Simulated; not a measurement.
Results of a calculation; reference values are marked as such.
Species: Co II. Configuration: [Ar] 3d7 4d1 (not the ground configuration). Level of theory: scalar-relativistic Kohn-Sham, PBE, spin-polarised, spherical densities, finite nucleus; open shells are filled with parallel spins first; Fermi nuclear charge, rms radius 3.7875 fm (a radial shooting solver on a logarithmic mesh with Libxc functionals).

X-ray form factor f0, the Fourier transform of the density (f0(0) = 26):

| sin(theta)/lambda (1/angstrom) | f0 (electrons) |
|---|---|
| 0.05 | 25.236 |
| 0.1 | 23.901 |
| 0.15 | 22.573 |
| 0.2 | 21.087 |
| 0.25 | 19.457 |
| 0.3 | 17.801 |
| 0.4 | 14.734 |
| 0.5 | 12.224 |
| 0.6 | 10.321 |
| 0.8 | 7.968 |
| 1 | 6.742 |
| 1.25 | 5.767 |
| 1.5 | 4.925 |
| 2 | 3.414 |

The calculation behind this took 0.22 s of wall time on one thread (processor not recorded).
